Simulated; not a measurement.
Cost and result for the atomization energy of CH6AsOP, SMILES `C[AsH]OP` (10 atoms, 9 bonds).

Cartesian coordinates in Å:
```
C 1.256 0.685 1.151
As 0.028 1.182 -0.284
O -0.753 -0.452 -0.423
P -0.987 -1.096 -1.919
H 1.620 1.595 1.635
H 2.103 0.147 0.726
H 0.747 0.058 1.882
H -1.035 1.739 0.667
H -2.373 -1.420 -1.809
H -0.605 -2.438 -1.625
```

Total charge 0; spin multiplicity 1. Correlated methods include outer-core shells of As, which these sets cover unevenly. Scalar relativity is left out up to krypton. All single points use the PBE0-D4/def2-TZVP geometry. It is one conformer, not always the lowest. Program: an electronic-structure code. All runs use 4 threads of a server CPU on a shared host. Times are those of one run each, without the atoms' runs, and a repeat can differ threefold. Electronic energies, without spin–orbit coupling; frozen cores. CCSD(T)/CBS adds CCSD(T) − MP2 in def2-TZVPP to the MP2 limit, and its time is that of the two runs behind it. T1 = 0.012. With those shells the extrapolation isn't a true limit. B3LYP takes the VWN-RPA correlation (the form of Gaussian; ORCA's B3LYP/G).

CCSD(T)/CBS is a level of theory with its own doubt, some kJ/mol a heavy atom from the limit and from the frozen cores, so smaller differences don't rank the functionals.

```csv
level,functions,atomization (kcal/mol),difference from CCSD(T)/CBS,per bond
PBE-D4/def2-TZVPP (with forces),236,769.1,12.7,1.4
r2SCANh-D4/def2-TZVPP,236,749.8,-6.6,-0.7
BLYP-D4/def2-TZVPP,236,763.8,7.4,0.8
B2PLYP/def2-TZVPP,236,748.1,-8.3,-0.9
CCSD(T)/def2-TZVPP,236,733.4,-23.0,-2.6
MP2/def2-QZVPP,453,748.8,-7.6,-0.8
BHLYP-D4/def2-TZVPP,236,736.0,-20.4,-2.3
B3LYP-D4/def2-TZVPP (with forces),236,761.8,5.4,0.6
LDA (SPW92)/def2-TZVPP,236,876.5,120.1,13.3
r2SCAN-D4/def2-TZVPP (with forces),236,755.9,-0.5,-0.1
ωB97M-V/def2-TZVPP (with forces),236,761.5,5.1,0.6
CCSD(T)/CBS(def2),–,756.4,0.0,0.0
CCSD(T)/def2-SVP,108,689.4,-67.0,-7.4
```

Task: Order the runs by time, with rough figures. (Estimate.)

Result: The calculation gave: LDA (SPW92)/def2-TZVPP 1.3 s; BLYP-D4/def2-TZVPP 2.1 s; PBE-D4/def2-TZVPP (with forces) 2.5 s; BHLYP-D4/def2-TZVPP 3.3 s; B3LYP-D4/def2-TZVPP (with forces) 4.7 s; r2SCAN-D4/def2-TZVPP (with forces) 4.9 s; r2SCANh-D4/def2-TZVPP 5.5 s; B2PLYP/def2-TZVPP 6 s; CCSD(T)/def2-SVP 6 s; ωB97M-V/def2-TZVPP (with forces) 12 s; MP2/def2-QZVPP 22 s; CCSD(T)/def2-TZVPP 2.7 min; CCSD(T)/CBS(def2) 3.1 min.

The D4 term adds +8.3 kcal/mol with B3LYP and +4.3 kcal/mol with PBE0; it sums over pairs of atoms, weighted by their polarisabilities, and B3LYP, whose exchange is more repulsive, gets the larger term. In def2-TZVPP, CCSD(T) changes the Hartree–Fock value by +220.7 kcal/mol (the triples alone add +12.3 kcal/mol) and MP2 by +222.3 kcal/mol; breaking electron pairs costs correlation energy, which Hartree–Fock lacks. From BLYP to BHLYP (50 % exact exchange), in def2-TZVPP and without D4, the atomization energy moves by −23.1 kcal/mol: exact exchange takes away binding that semilocal exchange gives to molecules.

Wall times of runs on species here (10 atoms): PBE0-D4/def2-SVP single point, 1.2 s; PBE0-D4/def2-TZVPP single point, 3.2 s; wB97M-V/def2-SVP single point, 5 s; PBE0-D4/def2-QZVPP single point, 9 s; MP2/def2-QZVPP single point, 22 s; CCSD(T)/def2-TZVPP single point, 2.7 min. They ran on 4 threads (processor not recorded). The program was a development build.
